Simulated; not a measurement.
Input (RI-MP2/def2-QZVPPD):
A basis named .json is the Basis Set Exchange file of that set.

Input:
```yaml
crystal:
  periodic: [false, false, false]
  atoms:
    - {symbol: I, position_ang: [-0.00000000, -0.00000000, -1.30342046]}
    - {symbol: I, position_ang: [0.00000000, 0.00000000, 1.30342046]}
basis:
  gaussian:
    orbitals: def2-QZVPPD.json
    fitting: {mean_field: def2-universal-jkfit, correlation: def2-QZVPPD-RIFIT.json}
magnetization: {spin_polarized: false}
correlation: {method: mp2, electrons: outside_noble_gas}
```

End of the output:

```
integrals: 0.15 GiB planned
436 factors; integrals over basis functions are off by at most 9.5e-1 eV
584 factors; integrals over basis functions are off by at most 9.0e-1 eV
mean field: 0.52 GiB planned
mean field evaluation 1: about -16145.3491 eV, gradient 1.1e1 eV
mean field evaluation 2: about -16145.5824 eV, gradient 8.7e0 eV
mean field evaluation 4: about -16145.6752 eV, gradient 3.4e-1 eV
mean field evaluation 8: about -16145.6760 eV, gradient 3.7e-7 eV
mean field -16145.67598511 eV, -593.3426485207 hartree, gradient 3.7e-7 eV, S^2 0.000000; 0 other end points of the search recorded, 0 dependent functions left out
18 core orbitals not correlated
reference -16145.67598511 eV, -593.3426485207 hartree; 7, 7 occupied and 157, 157 virtual orbitals, 584 factors
second order -8.50680239 eV of doubles, -0.00000000 eV of singles
Total energy: -16154.18278751 eV, -593.6552677425 hartree
```
